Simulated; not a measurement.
Calculated with an electronic-structure code (gas phase, PBE0-D4/def2-TZVP geometries, no zero-point term in ΔE). CCSD(T)/CBS is the MP2 limit (def2-TZVPP, def2-QZVPP) plus CCSD(T) − MP2 in def2-TZVPP, frozen cores. Functionals use def2-TZVPP. def2 core potentials past Kr. For Se, Te outer-core shells are correlated without core-valence functions, which leaves a few kJ/mol of doubt a bond. Scalar relativity is left out up to krypton. One conformer a species, not always the lowest.

Consider the redistribution: `O[SiH2]CCl` + `[SeH][SiH2][TeH]` → `O[SiH2][SiH2][SeH]` + `ClC[TeH]`.

`O[SiH2]CCl`:

Z-matrix (Å, degrees):
```
Si
C 1 1.881
O 1 1.642 2 110.3
H 1 1.486 2 107.4 3 -122.7
H 1 1.483 2 109.9 3 116.9
Cl 2 1.793 1 107.6 3 56.2
H 2 1.090 1 112.6 3 -61.7
H 2 1.091 1 112.9 3 174.6
H 3 0.960 1 116.1 2 -53.7
```

`[SeH][SiH2][TeH]`:

Cartesian coordinates in Å:
```
Se -1.612 0.644 -0.861
Si -0.005 -0.460 0.315
Te 2.100 -0.411 -1.005
H -2.519 0.726 0.295
H 0.155 0.166 1.650
H -0.309 -1.904 0.480
H 2.189 1.239 -0.874
```

`O[SiH2][SiH2][SeH]`:

```xyz
10

O     0.081   -0.003    2.056
Si   -0.052    1.057    0.800
Si    0.580   -0.108   -1.134
Se   -0.332   -2.202   -0.840
H    -0.099   -0.921    1.828
H     0.809    2.225    1.111
H    -1.453    1.535    0.616
H     0.138    0.490   -2.422
H     2.039   -0.384   -1.200
H    -1.710   -1.690   -0.814
```

`ClC[TeH]`:

```xyz
6

Cl    0.903    1.450    1.272
C    -0.146    0.328    0.399
Te    1.019   -0.702   -1.093
H    -0.550   -0.387    1.109
H    -0.936    0.898   -0.079
H    -0.290   -1.586   -1.609
```

| level | ΔE (kJ/mol) | difference from CCSD(T)/CBS |
| --- | --- | --- |
| PBE-D4 | 96.8 | -12.5 |
| r2SCAN-D4 | 109.2 | -0.1 |
| PBE0-D4 | 105.7 | -3.6 |
| ωB97X-V | 108.2 | -1.1 |
| r2SCAN | 109.5 | 0.2 |
| PBE0 | 106.2 | -3.1 |
| HF/def2-TZVPP | 123.2 | 13.9 |
| SCS-MP2/def2-TZVPP | 112.1 | 2.8 |
| SCS-MP2/def2-QZVPP | 113.5 | 4.2 |
| CCSD/CBS(def2) | 111.7 | 2.4 |
| CCSD(T)/CBS | 109.3 | 0 |

Largest T1 diagnostic among the species: 0.011.

From PBE to PBE0 (25 % exact exchange), in def2-TZVPP and without D4, ΔE moves by +8.8 kJ/mol. In def2-TZVPP, CCSD(T) changes the Hartree–Fock value by −15.9 kJ/mol (the triples alone add −2.4 kJ/mol) and MP2 changes it by −7.3 kJ/mol.

CCSD(T)/CBS has its own doubt, a few kJ/mol and more with outer-core shells, so smaller differences from it don't rank the levels.

Wall times of runs on species here (6 to 10 atoms): PBE-D4/def2-TZVPP single point (4 runs), 1 to 3.4 s each; PBE0-D4/def2-TZVPP single point (4 runs), 1.3 to 4 s each; wB97X-V/def2-TZVPP single point (4 runs), 3.1 to 10 s each; MP2/def2-QZVPP single point (4 runs), 7.5 to 24 s each; CCSD(T)/def2-TZVPP single point (4 runs), 20 s to 1.7 min each; PBE0-D4/def2-TZVP vibrational analysis (3 runs), 45 s to 2.3 min each. They ran on 2 to 4 threads of various Arm Neoverse and Intel Xeon processors. The hosts were shared with other jobs. The program was a development build.
